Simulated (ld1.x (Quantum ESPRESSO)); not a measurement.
uranium (U): variants of one TM potential

Base potential:

ld1.x (Quantum ESPRESSO) 7.5 input, shortened:

```
&input
   title='U', zed=92., rel=1, dft='PBE', iswitch=3,
   config='[Rn] 5f2.5 6d1.5 7s2 7p0'
 /
 &inputp
   pseudotype=2, tm=.true., lloc=1,
   nlcc=.true.
 /
4
7S  1  0   2.00   0.00  3.15  3.15  0.0
6D  3  2   1.50   0.00  3.35  3.35  0.0
5F  4  3   2.50   0.00  1.50  1.50  0.0
6P  2  1   6.00   0.00  2.60  2.60  0.0
 &test
   configts(1)='5f2.5 6p6 6d1.5 7s2 7p0'
 /
```

All-electron outer shells of the reference configuration (PBE, scalar-relativistic, ld1.x):

| shell | level (eV) | outermost node (bohr) | outermost maximum (bohr) |
| --- | --- | --- | --- |
| 5d | -101.06 | 0.43 | 0.79 |
| 6s | -49.23 | 0.78 | 1.34 |
| 6p | -24.27 | 0.89 | 1.61 |
| 5f | -4.80 | 0.44 | 1.05 |
| 7s | -4.42 | 1.74 | 3.42 |
| 6d | -2.71 | 1.07 | 2.35 |
| 7p | -1.19 | 2.19 | 4.85 |

Cutoffs, loose and tight: the cutoffs (Ry, on a coarse ladder) from which the occupation-weighted sum of valence levels, in a spherical-Bessel basis at the reference potential, stays within 10 and 1 mRy of its value at 400 Ry. They do not see the model core or the augmentation charge, which bear on the density cutoff. Test errors are all-electron minus pseudo excitation energies from the reference, over the configurations 5f3 6p6 6d1 7s2 7p0; 5f3 6p6 6d1 7s1 7p0; 5f3 6p6 6d1 7s0 7p0; 5f3 6p6 6d1.5 7s1.5 7p0; 5f2 6p6 6d1 7s2 7p0; 5f4 6p6 6d0 7s1 7p0; 5f3 6p6 6d1 7s1.5 7p0. A dash means not determined; rows that change the core or the reference have their own tests. The largest error is taken over the tests solved by every variant that gives reliable tests at all: 5f3 6p6 6d1 7s0 7p0; 5f3 6p6 6d1 7s1 7p0; 5f3 6p6 6d1 7s1.5 7p0; 5f3 6p6 6d1 7s2 7p0; 5f3 6p6 6d1.5 7s1.5 7p0; 5f4 6p6 6d0 7s1 7p0.

A true bound ghost makes a file unfit for plane-wave use even where its test errors are small: the radial tests pick states by their node count and pass the ghost by. Where a test does run into it, the solver fails or the error is huge.

The default core radius of the base comes out at 1.23 bohr.

| change | outcome | cutoff, loose | cutoff, tight | bound ghosts | largest test error (meV) |
| --- | --- | --- | --- | --- | --- |
| base | generated | 100 Ry | 120 Ry | s | -384 |
| core correction a·sin(br)/r model core inside 0.76 bohr | generated | 100 Ry | 120 Ry | s | -395 |
| core correction a·sin(br)/r model core inside 0.96 bohr | generated | 100 Ry | 120 Ry | s | -394 |
| core correction a·sin(br)/r model core inside 1.06 bohr | generated | 100 Ry | 120 Ry | s | -392 |
| core correction a·sin(br)/r model core inside 1.34 bohr | generated | 100 Ry | 120 Ry | s | -372 |
| core correction a·sin(br)/r model core inside 1.58 bohr | generated | 100 Ry | 120 Ry | s | -345 |
| core correction a·sin(br)/r model core inside 1.74 bohr | generated | 100 Ry | 120 Ry | s | -325 |

Problem. What comes out with this change to the base: core correction none?

Solution. outcome: generated; cutoff, loose: 100 Ry; cutoff, tight: 120 Ry; bound ghosts: s; largest test error (meV): -267.

Timing: 8 timed runs behind this took 2.2 to 3.9 s of wall time each (median 2.5 s), on one thread (processor not recorded).
